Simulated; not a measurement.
Born–Oppenheimer molecular dynamics of ClGe$_{3}$H$_{9}$ (13 atoms, charge 0, multiplicity 1). It starts at the highest image of a converged band. Of that band: Neighbouring images differ by up to 1.3 eV, so the band resolves the path poorly. A vibrational analysis at the climbing image gives one clearly imaginary mode, 769i cm⁻¹: a first-order saddle point.

Method: RKS PBE/def2-SVP.

```yaml
ensemble: NVE (velocity Verlet)
time_step: 0.5 fs
steps_asked: 200
starting_velocities_drawn_for: 300 K
seed: 4328
```

Frames 5 fs apart, positions in Å, forces in eV/Å.

Velocities at 40 fs (Å/ps):

```
Ge -3.26 5.38 -1.91
H -6.75 22.15 -7.10
Ge -1.33 -1.05 -0.72
H 12.80 -38.15 -1.38
H -12.33 8.72 9.53
H 3.32 -4.44 6.89
H -3.97 7.52 -11.90
Ge 1.53 0.05 -0.81
H -29.20 15.64 -10.39
H -14.33 7.33 -22.47
H 16.29 -11.38 9.63
Cl 6.25 -7.76 7.73
H 35.10 -50.23 3.22
```

```xyz
13
Properties=species:S:1:pos:R:3:forces:R:3 time_fs=40 energy_less_start_eV=-0.523 T=669
Ge 0.057 -0.180 -0.156 0.42 -0.53 -2.06
H -0.233 0.304 1.201 -0.28 0.49 1.41
Ge 2.400 0.016 -0.878 0.31 -0.38 0.05
H 2.992 -1.309 -1.500 -0.25 0.26 0.11
H 2.529 1.141 -1.938 -0.05 0.03 -0.08
H 3.377 0.377 0.280 -0.10 0.03 0.05
H -0.516 0.779 -1.180 -0.53 0.96 -0.32
Ge -1.288 -2.077 -0.909 -0.10 -0.36 0.25
H -2.485 -2.337 0.071 0.16 0.05 -0.06
H -1.921 -1.725 -2.279 0.02 0.04 -0.08
H -0.526 -3.433 -1.056 -0.01 0.15 0.01
Cl 1.361 -2.294 1.393 -0.49 0.78 2.79
H 0.905 -1.512 2.494 0.91 -1.51 -2.06
13
Properties=species:S:1:pos:R:3:forces:R:3 time_fs=45 energy_less_start_eV=-0.510 T=661
Ge 0.041 -0.153 -0.169 -0.51 1.06 -0.89
H -0.287 0.447 1.275 0.17 -0.36 -0.52
Ge 2.394 0.010 -0.882 0.61 -0.91 0.11
H 3.001 -1.407 -1.475 -0.56 1.10 0.28
H 2.468 1.182 -1.903 0.09 -0.16 -0.10
H 3.371 0.354 0.305 -0.25 -0.01 -0.18
H -0.575 0.890 -1.243 0.12 -0.15 0.62
Ge -1.282 -2.078 -0.913 -0.81 -0.22 -0.43
H -2.583 -2.256 -0.002 0.60 -0.06 -0.17
H -1.956 -1.701 -2.347 0.61 -0.27 0.75
H -0.470 -3.443 -1.005 -0.35 0.49 0.01
Cl 1.393 -2.333 1.435 1.32 -2.50 -3.33
H 1.109 -1.806 2.464 -1.05 1.98 3.85
13
Properties=species:S:1:pos:R:3:forces:R:3 time_fs=50 energy_less_start_eV=-0.590 T=717
Ge 0.024 -0.124 -0.185 -0.59 1.26 -0.38
H -0.309 0.522 1.272 0.27 -0.61 -0.75
Ge 2.390 0.001 -0.885 -0.68 1.00 0.66
H 2.899 -1.300 -1.405 0.30 -0.90 -0.63
H 2.428 1.188 -1.891 0.17 -0.20 -0.09
H 3.317 0.334 0.302 0.07 0.15 0.17
H -0.619 0.987 -1.185 0.22 -0.38 0.50
Ge -1.277 -2.078 -0.918 -0.06 0.73 0.31
H -2.565 -2.189 -0.099 -0.19 -0.23 0.48
H -1.868 -1.730 -2.280 0.09 0.04 -0.61
H -0.477 -3.367 -0.953 0.20 -0.49 -0.01
Cl 1.429 -2.382 1.470 -0.27 0.61 3.11
H 1.207 -1.897 2.812 0.46 -0.97 -2.75
13
Properties=species:S:1:pos:R:3:forces:R:3 time_fs=55 energy_less_start_eV=-0.900 T=932
Ge 0.005 -0.090 -0.202 0.40 -0.58 -1.23
H -0.276 0.473 1.143 -0.09 0.09 1.37
Ge 2.384 -0.006 -0.886 -0.67 0.26 0.48
H 2.844 -1.345 -1.458 0.15 -0.26 -0.26
H 2.428 1.153 -1.904 0.22 0.00 -0.20
H 3.273 0.342 0.327 0.12 0.05 0.06
H -0.625 1.019 -1.031 -0.33 0.53 -0.61
Ge -1.273 -2.077 -0.923 0.19 0.57 0.43
H -2.572 -2.173 -0.102 -0.11 -0.19 0.25
H -1.750 -1.756 -2.332 -0.04 0.00 -0.57
H -0.455 -3.378 -0.903 0.03 -0.19 0.02
Cl 1.465 -2.430 1.520 0.30 -0.84 -1.85
H 1.375 -2.134 2.718 -0.16 0.56 2.11
13
Properties=species:S:1:pos:R:3:forces:R:3 time_fs=60 energy_less_start_eV=-0.922 T=948
Ge -0.013 -0.058 -0.223 -0.08 0.25 -0.15
H -0.247 0.413 1.249 0.12 -0.31 0.02
Ge 2.376 -0.011 -0.885 -0.06 -0.88 -0.23
H 2.825 -1.452 -1.567 -0.27 1.17 0.61
H 2.479 1.111 -1.959 0.16 -0.07 0.00
H 3.254 0.360 0.361 -0.04 -0.15 -0.31
H -0.688 1.136 -0.982 0.01 -0.09 -0.16
Ge -1.268 -2.074 -0.926 -0.17 0.04 -0.50
H -2.595 -2.200 -0.053 0.46 -0.04 -0.40
H -1.637 -1.786 -2.489 0.13 -0.29 0.99
H -0.429 -3.428 -0.849 -0.35 0.54 -0.01
Cl 1.502 -2.481 1.563 0.14 -0.02 1.81
H 1.539 -2.312 2.918 -0.05 -0.16 -1.67
13
Properties=species:S:1:pos:R:3:forces:R:3 time_fs=65 energy_less_start_eV=-0.989 T=995
Ge -0.032 -0.025 -0.244 -0.41 0.75 0.76
H -0.197 0.295 1.377 0.14 -0.30 -1.27
Ge 2.367 -0.019 -0.886 -0.56 0.58 -0.24
H 2.758 -1.335 -1.558 0.17 -0.41 0.05
H 2.565 1.055 -2.014 0.00 -0.05 0.24
H 3.233 0.349 0.337 0.15 -0.07 0.02
H -0.751 1.237 -0.976 0.36 -0.69 0.34
Ge -1.263 -2.071 -0.930 0.36 0.47 -0.10
H -2.537 -2.238 -0.079 -0.25 0.05 -0.09
H -1.505 -1.874 -2.458 -0.25 -0.05 0.13
H -0.467 -3.379 -0.795 0.23 -0.14 0.08
Cl 1.540 -2.534 1.612 0.23 -0.12 1.69
H 1.680 -2.477 2.966 -0.17 -0.02 -1.62
13
Properties=species:S:1:pos:R:3:forces:R:3 time_fs=70 energy_less_start_eV=-0.993 T=997
Ge -0.051 0.010 -0.264 0.41 -0.83 -0.22
H -0.119 0.116 1.261 -0.09 0.17 0.38
Ge 2.357 -0.025 -0.886 -0.73 0.91 -0.05
H 2.729 -1.313 -1.538 0.30 -1.09 -0.22
H 2.654 0.994 -2.021 -0.07 0.22 0.06
H 3.245 0.319 0.315 0.17 -0.03 0.21
H -0.748 1.207 -0.909 -0.22 0.36 -0.15
Ge -1.258 -2.066 -0.935 0.80 0.47 0.71
H -2.531 -2.267 -0.127 -0.55 0.09 0.09
H -1.430 -1.976 -2.416 -0.45 0.08 -1.02
H -0.458 -3.352 -0.721 0.37 -0.25 0.15
Cl 1.579 -2.587 1.665 -0.38 -0.04 -2.02
H 1.825 -2.654 2.877 0.43 -0.06 2.08
13
Properties=species:S:1:pos:R:3:forces:R:3 time_fs=75 energy_less_start_eV=-0.744 T=825
Ge -0.070 0.042 -0.284 0.53 -1.16 -0.59
H -0.056 -0.035 1.220 -0.16 0.29 0.84
Ge 2.344 -0.028 -0.887 0.30 -0.99 -0.56
H 2.755 -1.487 -1.544 -0.34 1.02 0.64
H 2.726 0.976 -2.011 -0.10 0.12 0.00
H 3.287 0.280 0.329 -0.24 -0.12 -0.15
H -0.787 1.246 -0.867 -0.25 0.49 -0.09
Ge -1.250 -2.060 -0.938 0.17 -0.37 -0.49
H -2.627 -2.273 -0.170 0.41 0.20 -0.35
H -1.449 -2.065 -2.538 -0.08 0.00 0.81
H -0.378 -3.362 -0.619 -0.27 0.59 -0.08
Cl 1.617 -2.641 1.710 0.82 -0.47 2.82
H 2.014 -2.818 3.084 -0.80 0.40 -2.79
13
Properties=species:S:1:pos:R:3:forces:R:3 time_fs=80 energy_less_start_eV=-0.773 T=846
Ge -0.086 0.071 -0.306 -0.09 -0.30 0.80
H -0.033 -0.109 1.328 -0.22 0.49 -1.07
Ge 2.332 -0.034 -0.890 0.22 -0.23 -0.34
H 2.715 -1.474 -1.426 -0.21 0.36 0.12
H 2.772 0.985 -1.997 -0.18 -0.10 0.09
H 3.283 0.218 0.320 -0.22 0.04 0.03
H -0.869 1.376 -0.839 0.45 -0.63 0.42
Ge -1.241 -2.055 -0.942 -0.09 0.15 -0.63
H -2.650 -2.236 -0.278 0.23 0.12 0.01
H -1.490 -2.151 -2.515 0.14 0.05 0.55
H -0.344 -3.261 -0.529 -0.06 0.11 -0.02
Cl 1.658 -2.698 1.768 -1.66 0.77 -4.23
H 2.083 -2.921 2.852 1.68 -0.83 4.26
13
Properties=species:S:1:pos:R:3:forces:R:3 time_fs=85 energy_less_start_eV=-0.743 T=824
Ge -0.103 0.099 -0.325 0.23 -0.75 0.28
H -0.060 -0.076 1.238 -0.15 0.28 -0.18
Ge 2.321 -0.041 -0.894 -0.59 1.36 0.32
H 2.637 -1.419 -1.291 0.23 -1.48 -0.68
H 2.781 0.977 -1.968 -0.06 -0.03 -0.12
H 3.232 0.167 0.323 0.01 0.24 0.37
H -0.867 1.390 -0.731 0.09 -0.04 0.01
Ge -1.232 -2.049 -0.948 0.33 1.07 0.44
H -2.633 -2.172 -0.378 -0.48 -0.01 0.56
H -1.504 -2.229 -2.401 0.08 -0.10 -1.23
H -0.316 -3.141 -0.438 0.30 -0.51 0.21
Cl 1.694 -2.753 1.814 1.21 -0.73 2.39
H 2.325 -3.103 3.044 -1.20 0.70 -2.37
13
Properties=species:S:1:pos:R:3:forces:R:3 time_fs=90 energy_less_start_eV=-0.915 T=942
Ge -0.119 0.123 -0.344 0.59 -1.19 -0.93
H -0.120 0.018 1.137 -0.01 -0.10 1.40
Ge 2.308 -0.044 -0.897 -0.12 -0.91 0.34
H 2.590 -1.593 -1.279 -0.15 0.94 -0.03
H 2.776 0.962 -1.966 0.07 -0.02 -0.23
H 3.173 0.167 0.393 -0.18 0.11 -0.15
H -0.849 1.406 -0.622 -0.37 0.72 -0.46
Ge -1.223 -2.040 -0.953 -0.17 0.24 -0.20
H -2.688 -2.108 -0.370 0.41 -0.05 0.13
H -1.488 -2.322 -2.488 0.36 0.09 0.36
H -0.247 -3.110 -0.315 -0.44 0.18 -0.24
Cl 1.736 -2.811 1.870 -0.46 0.21 -0.69
H 2.386 -3.175 2.899 0.46 -0.23 0.71
13
Properties=species:S:1:pos:R:3:forces:R:3 time_fs=95 energy_less_start_eV=-0.915 T=943
Ge -0.133 0.145 -0.365 -0.16 0.14 0.94
H -0.184 0.099 1.263 0.07 -0.10 -0.84
Ge 2.294 -0.050 -0.899 -0.19 -0.61 0.17
H 2.519 -1.603 -1.288 -0.04 0.92 0.06
H 2.783 0.936 -2.008 -0.01 -0.21 0.08
H 3.079 0.195 0.436 -0.05 0.04 -0.28
H -0.888 1.538 -0.608 0.34 -0.63 -0.26
Ge -1.214 -2.030 -0.959 -0.34 0.22 -0.36
H -2.666 -2.056 -0.326 0.43 -0.10 -0.12
H -1.397 -2.395 -2.522 0.24 0.24 0.84
H -0.261 -3.055 -0.239 -0.30 0.08 -0.23
Cl 1.774 -2.867 1.922 0.49 -0.30 0.64
H 2.566 -3.307 2.893 -0.50 0.30 -0.63
```

Of the whole run (100 fs, mean temperature of the second half 887 K): The conserved energy stayed within 0.32 meV per atom of its start (net change 0.098 meV per atom), so the integration is sound. The kinetic energy rose, since the run started high on the potential surface and went downhill. It ends in pieces (ClH + Ge3H8), so much of that is their flight and rotation, not heat. A run of 0.1 ps of so small a system gives no equilibrium averages. The orbitals stay closed-shell, which can raise the energy where a bond breaks towards radicals; this wasn't checked here.

The run took 6.9 min on 4 threads of Arm Neoverse V2, with other jobs on the host, peak memory 0.3 GiB.
